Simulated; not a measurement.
AlMe2(NH2) (C2H8AlN). Total charge 0; singlet. Geometry PBE0-D4/def2-SVP.

| atom | x (Å) | y (Å) | z (Å) |
| --- | --- | --- | --- |
| Al1 | 0.168 | 0.077 | 0.042 |
| C2 | -0.978 | -0.544 | 1.504 |
| C3 | -0.349 | -0.069 | -1.841 |
| N4 | 1.742 | 0.804 | 0.442 |
| H5 | -0.538 | -0.377 | 2.501 |
| H6 | -1.190 | -1.623 | 1.412 |
| H7 | -1.958 | -0.034 | 1.486 |
| H8 | 0.416 | 0.320 | -2.532 |
| H9 | -1.285 | 0.482 | -2.040 |
| H10 | -0.545 | -1.119 | -2.120 |
| H11 | 2.108 | 0.926 | 1.379 |
| H12 | 2.411 | 1.158 | -0.232 |

Question: Estimate the orbital energies around the gap (eV) with HF/STO-3G, HF/def2-TZVP, r2SCAN-D4/def2-TZVP, PBE0-D4/def2-TZVP, ωB97X-V/def2-TZVP.

Answer: 
| orbital | HF/STO-3G | HF/def2-TZVP | r2SCAN-D4/def2-TZVP | PBE0-D4/def2-TZVP | ωB97X-V/def2-TZVP |
| --- | --- | --- | --- | --- | --- |
| HOMO−5 | -13.15 | -14.47 | -9.67 | -10.80 | -13.38 |
| HOMO−4 | -12.96 | -14.25 | -9.46 | -10.59 | -13.13 |
| HOMO−3 | -12.94 | -14.23 | -9.44 | -10.58 | -13.13 |
| HOMO−2 | -10.00 | -12.15 | -7.69 | -8.79 | -11.28 |
| HOMO−1 | -8.70 | -10.63 | -6.54 | -7.56 | -9.96 |
| HOMO | -7.70 | -10.59 | -6.08 | -7.18 | -9.69 |
| LUMO | 9.86 | 2.66 | 0.00 | 0.33 | 2.08 |
| LUMO+1 | 12.02 | 3.05 | 0.16 | 0.39 | 2.26 |
| LUMO+2 | 16.64 | 3.89 | 1.51 | 1.53 | 3.30 |
| LUMO+3 | 17.69 | 3.93 | 1.83 | 1.76 | 3.46 |
| LUMO+4 | 19.78 | 5.20 | 2.35 | 2.50 | 4.41 |
| LUMO+5 | 19.92 | 5.63 | 2.95 | 2.97 | 4.87 |

Time and hardware: 5 timed runs behind this (inputs of 12 atoms) needed 0.2 to 6 s of wall time each (median 2.4 s), on 2 threads of Intel Xeon 6975P-C. For example: PBE0-D4/def2-TZVP single point, 2.4 s; r2SCAN-D4/def2-TZVP single point, 2.5 s; wB97X-V/def2-TZVP single point, 6 s. This isn't a like-for-like benchmark. The hosts were shared with other jobs. The program was a development build.
